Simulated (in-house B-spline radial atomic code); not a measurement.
Configurations of the polonium ion Po⁴⁺, with energies counted from [Xe] 4f14 5d10 6s2. Computed with an all-electron radial atomic-structure program (B-spline basis): Dirac-Hartree-Fock, average of configuration, Fermi nucleus of rms radius 5.5628 fm. Energies include first-order Breit, QED and recoil terms.

Occupations are held fixed; configurations that lie above the ionisation limit could autoionise.

| configuration | E - E(ref) (eV) | highest orbital | its <r> (bohr) |
| --- | --- | --- | --- |
| [Xe] 4f14 5d10 5f1 6s1 | 31.912 | 5f5/2 | 2.636 |
| [Xe] 4f14 5d10 6s1 6f1 | 40.992 | 6f7/2 | 5.218 |
| [Xe] 4f14 5d10 6s1 9f1 | 50.791 | 9f7/2 | 16.33 |
| [Xe] 4f14 5d9 6s2 7s1 | 53.243 | 7s1/2 | 3.765 |
| [Xe] 4f14 5d9 6s2 8g1 | 75.887 | 8g7/2 | 16.99 |
| [Xe] 4f14 5d9 6s2 9g1 | 77.013 | 9g7/2 | 22.06 |
| [Kr] 4d10 4f14 5s2 5p5 5d10 6s2 7s1 | 137.72 | 7s1/2 | 3.755 |
| [Kr] 4d10 4f14 5s2 5p5 5d10 6s2 7f1 | 154.93 | 7f7/2 | 8.163 |
| [Xe] 4f13 5d10 6s2 7d1 | 213.9 | 7d5/2 | 5.571 |
| [Xe] 4f13 5d10 6s2 10d1 | 224.87 | 10d5/2 | 16.48 |
| [Kr] 4d9 4f14 5s2 5p6 5d10 6s2 9p1 | 525.1 | 9p3/2 | 10.35 |
| [Kr] 4d9 4f14 5s2 5p6 5d10 6s2 10p1 | 527.78 | 10p3/2 | 14.21 |

(1) Order these further configurations by energy, lowest first.
A. [Kr] 4d9 4f14 5s2 5p6 5d10 6s2 7s1
B. [Xe] 4f13 5d10 6s2 6g1
C. [Kr] 4d9 4f14 5s2 5p6 5d10 6s2 7f1
D. [Kr] 4d10 4f14 5s2 5p5 5d10 6s2 9s1
E. [Xe] 4f14 5d9 6s2 6p1

(2) How far above the reference does [Xe] 4f14 5d10 6s1 8g1 lie?

(3) How far above the reference does [Xe] 4f13 5d10 6s2 9s1 lie?

(4) How far above the reference does [Xe] 4f14 5d10 6s1 8d1 lie?

(5) One of these lies 77.82 eV from the reference. Which?
A. [Kr] 4d10 4f14 5s2 5p5 5d10 6s2 8s1
B. [Kr] 4d10 4f14 5s2 5p5 5d10 6s2 10g1
C. [Xe] 4f14 5d9 6s2 10g1
D. [Xe] 4f14 5d9 6s2 6f1

## Answers

(1) E (35.21 eV), D (154.66 eV), B (221.37 eV), A (506.77 eV), C (524.06 eV).

(2) 51.256 eV; its least bound orbital is 8g7/2 with <r> = 17.04 bohr.

(3) 219.72 eV; its least bound orbital is 9s1/2 with <r> = 9.2 bohr.

(4) 45.514 eV; its least bound orbital is 8d5/2 with <r> = 8.745 bohr.

(5) C.

Run times: 26 timed runs behind this took 1.8 to 6.3 s of wall time each (median 2.7 s), on one thread (processor not recorded).
